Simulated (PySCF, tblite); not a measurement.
Isomers of C4H10N2Si, one GFN2-xTB conformer each. Single-point energies are computed at PBE0/pcSseg-1 (PySCF, gas phase, no added dispersion term), electronic only.

| SMILES | GFN2-xTB relative energy (kJ/mol) |
| --- | --- |
| CCNC[SiH2]C#N | 249.1 |
| CC1=NN([SiH3])CC1 | 37.7 |
| C=CN1CCN[SiH2]1 | 0.0 |

Conformers: `[CH3:1][CH2:2][NH:3][CH2:4][SiH2:5][C:6]#[N:7]` with C1–C2–N3–C4 -63°, C2–N3–C4–Si5 -66°, N3–C4–Si5–C6 82°; `[CH2:1]=[CH:2][N:3]1[CH2:4][CH2:5][NH:6][SiH2:7]1` with C1–C2–N3–C4 0°, C2–N3–C4–C5 -171°, N3–C4–C5–N6 -30°, C4–C5–N6–Si7 30°, C5–N6–Si7–N3 -17°.

Problem. What does PBE0/pcSseg-1 give for the same structures?

Solution. 
```csv
SMILES,PBE0/pcSseg-1 E (Eh),PBE0/pcSseg-1 (kJ/mol),GFN2-xTB (kJ/mol),point group
C=CN1CCN[SiH2]1,-556.96371,0.0,0.0,C1
CC1=NN([SiH3])CC1,-556.93141,84.8,37.7,–
CCNC[SiH2]C#N,-556.93109,85.6,249.1,C1
```

Both levels put the same isomer lowest; measured from each level's own lowest isomer, the values differ by up to 163.5 kJ/mol (CCNC[SiH2]C#N: 249.1 against 85.6). As drawn, the lowest has a C=C bond outside aromatic rings, which the highest lacks; the highest has a C≡N group and an Si–C bond, which the lowest lacks. Neighbours about 10 kJ/mol apart or less (CC1=NN([SiH3])CC1 and CCNC[SiH2]C#N) can change places with a better method, another conformer or zero-point energy.

Problem. Which frontier levels, dipoles and rotational constants go with these structures?

Solution. 
```
           SMILES  HOMO (eV, PBE0/pcSseg-1)  LUMO (eV)  dipole (D)     A, B, C (MHz)
  C=CN1CCN[SiH2]1                     -5.77       0.38        2.04  4206, 1743, 1281
CC1=NN([SiH3])CC1                     -5.70       0.61        2.14  5002, 1379, 1119
    CCNC[SiH2]C#N                     -6.60      -0.32        3.69  2583, 1643, 1123
```

Problem. What happens when harmonic zero-point energies from GFN2-xTB frequencies are added?

Solution. 
```csv
SMILES,ZPE (kJ/mol),electronic (kJ/mol),with ZPE (kJ/mol)
C=CN1CCN[SiH2]1,356.6,0.0,0.0
CC1=NN([SiH3])CC1,347.0,84.8,75.2
CCNC[SiH2]C#N,350.8,85.6,79.8
```

The zero-point energies span 9.6 kJ/mol. The order is unchanged.

Wall times with 17 atoms in the input, where recorded: PBE0/pcSseg-1 NMR shielding in PySCF (3 runs), 18 to 79 s each. They ran on one thread of Arm Neoverse N1 (where recorded). Some hosts were shared with other jobs, which can slow a run.
